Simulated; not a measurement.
Reaction (cleavage of the Si–Si bond): `C[SiH2][SiH](F)F` + `BN` → `BN[SiH](F)F` + `C[SiH3]`

Computed with an electronic-structure code on PBE0-D4/def2-TZVP structures; ΔE is electronic, products minus reactants. CCSD(T)/CBS is the MP2 limit (def2-TZVPP, def2-QZVPP) plus CCSD(T) − MP2 in def2-TZVPP, frozen cores. This one scheme is used for every species. DFT in def2-TZVPP. One conformer a species, not always the lowest.

`C[SiH2][SiH](F)F`:

```xyz
11

C     0.686   -1.292    0.927
Si   -0.613    0.030    0.658
Si   -0.214    1.195   -1.336
F     1.243    1.847   -1.286
F    -0.206    0.167   -2.558
H     1.682   -0.847    0.983
H     0.499   -1.833    1.856
H     0.679   -2.010    0.104
H    -0.614    1.023    1.769
H    -1.978   -0.559    0.571
H    -1.163    2.279   -1.687
```

`BN`:

Cartesian coordinates in Å:
```
B 0.575 -0.179 0.321
N -0.592 0.184 -0.331
H 1.467 0.616 0.400
H 0.661 -1.277 0.789
H -1.380 -0.432 -0.434
H -0.732 1.089 -0.746
```

`BN[SiH](F)F`:

```xyz
9

B    -1.299   -0.864    0.012
N    -0.565    0.330    0.098
Si    1.139    0.438   -0.050
F     1.523    1.375   -1.270
F     1.746    1.151    1.229
H    -2.488   -0.837    0.126
H    -0.709   -1.889   -0.173
H    -1.083    1.185    0.254
H     1.735   -0.889   -0.226
```

`C[SiH3]`:

```xyz
8

C    -0.789   -0.503    0.315
Si    0.706    0.450   -0.282
H    -1.092   -1.250   -0.422
H    -1.634    0.168    0.485
H    -0.571   -1.019    1.252
H     1.855   -0.467   -0.516
H     1.119    1.466    0.724
H     0.406    1.154   -1.558
```

| level | ΔE (eV) |
| --- | --- |
| revPBE-D4 | -0.59 |
| BHLYP-D4 | -0.85 |
| r2SCAN0 | -0.80 |
| MP2/CBS(def2) | -0.88 |

Question: What does CCSD(T)/CBS give? (Estimate.)

Answer: The calculation gave: -0.82 eV. The listed levels differ from it by 0.23, -0.03, 0.02, -0.06 eV.

Largest T1 diagnostic among the species: 0.012.

Leaving LDA and LC-ωPBE aside and taking each functional with its dispersion term where it has one, the values, not all of them listed here, spread over 0.29 eV, from BHLYP-D4 to PBE-D4. LDA lies −0.07 eV from PBE without D4. From PBE to PBE0 (25 % exact exchange), in def2-TZVPP and without D4, ΔE moves by −0.10 eV. In def2-TZVPP, CCSD(T) changes the Hartree–Fock value by +0.16 eV (the triples alone add +0.02 eV) and MP2 changes it by +0.10 eV.

CCSD(T)/CBS has its own doubt, a few kJ/mol and more with outer-core shells, so smaller differences from it don't rank the levels.

Wall times of runs on species here (6 to 11 atoms): revPBE-D4/def2-TZVPP single point (4 runs), 0.55 to 2.2 s each on 2 to 4 threads; BHLYP-D4/def2-TZVPP single point (4 runs), 0.6 to 3.1 s each on 2 to 4 threads; LC-wPBE/def2-TZVPP single point (2 runs), 0.75 to 3.2 s each on 2 to 4 threads; PBE0-D4/def2-TZVP relaxation (4 runs), 2.9 to 32 s each on 2 to 4 threads; CCSD(T)/def2-QZVPP single point, 18 s on 2 threads; PBE0-D4/def2-TZVP vibrational analysis (4 runs), 9 s to 2.2 min each on 2 to 4 threads. They ran on various AMD EPYC, Arm Neoverse and Intel Xeon processors (where recorded). Some hosts were shared, so the times are rough. The program was a development build.
